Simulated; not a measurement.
Ac+, configuration [Rn] 7s2 (the NIST ground configuration).

All-electron calculation, Dirac Kohn-Sham, PBE, spin-unpolarised, spherical densities, finite nucleus; Fermi nuclear charge, rms radius 5.6697 fm. Program: a radial shooting solver on a logarithmic mesh with Libxc functionals.

Energy parts (eV):
| part | energy |
|---|---|
| total | -701326.54 |
| kinetic | 843604.30 |
| electron-nucleus | -1795645.30 |
| Hartree | 262963.46 |
| exchange-correlation | -12249.00 |

Orbitals (lengths in bohr, moments of r in powers of bohr; r(max) is where P^2 peaks):
orbital  occ.  eigenvalue (eV)      <r>    r(max)
1s1/2       2        -106764.0  0.01434  0.008617
2s1/2       2        -19696.11  0.05946   0.05105
2p1/2       2        -18987.27  0.04833   0.03672
2p3/2       4        -15737.81  0.05815   0.04527
3s1/2       2        -4915.977   0.1547    0.1439
3p1/2       2        -4590.594   0.1455    0.1334
3p3/2       4        -3848.649   0.1632    0.1504
3d3/2       4        -3321.305   0.1410    0.1160
3d5/2       6        -3168.207   0.1463    0.1206
4s1/2       2        -1226.454   0.3376    0.3210
4p1/2       2        -1080.733   0.3365    0.3172
4p3/2       4        -890.6876   0.3724    0.3507
4d3/2       4        -655.2235   0.3710    0.3393
4d5/2       6        -619.9834   0.3819    0.3491
4f5/2       6        -311.4609   0.3761    0.3000
4f7/2       8        -302.5854   0.3817    0.3043
5s1/2       2        -268.3571   0.7152    0.6754
5p1/2       2        -213.4301   0.7480    0.6979
5p3/2       4        -170.8186   0.8280    0.7699
5d3/2       4         -90.4985   0.9449    0.8439
5d5/2       6         -84.3276   0.9744    0.8684
6s1/2       2         -47.3457    1.600     1.465
6p1/2       2         -32.0427    1.798     1.610
6p3/2       4         -25.2195    2.026     1.801
7s1/2       2          -9.2527    3.943     3.558

The highest occupied level is 7s1/2 at -9.253 eV. Summed over all electrons, <r^2> = 87.78 bohr^2, which gives a Langevin (diamagnetic) susceptibility term of -69.5 x 10^-6 cm^3/mol.

The calculation behind this took 0.1 s (wall time) on one thread (processor not recorded).
